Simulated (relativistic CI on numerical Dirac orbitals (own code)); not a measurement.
**What each ingredient does to the levels of Og¹⁰⁶⁺**

Base calculation: Dirac-Coulomb-Breit CI, separate exchange-only KLI orbitals for each configuration, a model potential for QED, unscaled Slater integrals.

CI space (outside the closed core [Ne]): 3s², 3s3p, 3p², 3s3d, 3d², 3p3d, 3p4s, 3s4s, 3d4s, 3s4p, 3s4d, 3s4f, 3s5s, 3s5p, 4s², 3s5d. Levels of other configurations are missing.

Variants: (1) valence Slater integrals scaled by 0.9; (2) QED terms removed; (3) Breit term removed. Shifts of the energy above 3s² ¹S0, in eV, for the lowest level and the first level of each name with at least 55 % of one term (blank where a level changes its place among those of its configuration and J or its character, or is not in the variant):

| Level | Base | Δ(1) | Δ(2) | Δ(3) |
| --- | --- | --- | --- | --- |
| 3s² ¹S0 | 0.00 | 0.00 | 0.00 | 0.00 |
| 3s3p ³P°0 | 257.75 | +1.83 | +21.17 | -27.83 |
| 3s3p ³P°1 | 289.25 | -1.53 | +21.19 | -24.78 |
| 3p² ³P0 | 626.97 | -2.53 | +42.22 | -56.93 |
| 3s3p ³P°2 | 4424.14 | +1.48 | +23.15 | +14.89 |
| 3s3p ¹P°1 | 4490.23 | -4.83 | +23.25 | +13.29 |
| 3p² ³P1 | 4758.14 | +0.23 | +44.52 | -14.24 |
| 3s3d ³D1 | 4807.34 | +0.06 | +31.66 | +17.73 |
| 3p3d ³F°2 | 5079.93 | +3.17 | +53.07 | -7.92 |
| 3s3d ³D3 | 5508.10 | +0.13 | +30.43 | +31.73 |
| 3s3d ¹D2 | 5540.16 | -3.09 | +30.49 | +29.32 |
| 3p² ³P2 | 8936.75 | -0.42 | +46.68 | +27.15 |
| 3p² ¹S0 | 8974.10 | -3.62 | +46.71 | +23.98 |
| 3p3d ³P°0 | 9299.40 | -1.91 | +55.15 | +27.53 |

At this charge energies of transitions that change n are usually good to better than 1 %, and those within a shell (Δn = 0) to a few per cent.

Ionisation energy from the two ground configurations alone: base 23339.7 eV; QED terms removed 23371.9 eV; Breit term removed 23382 eV.

LS names give the leading component of a level, which can be under half, so a name can repeat, a term be missing and a line seem to break the LS rules.

Timing: 4 timed runs behind this needed 0.32 to 0.82 s of wall time each, on one thread (processor not recorded).
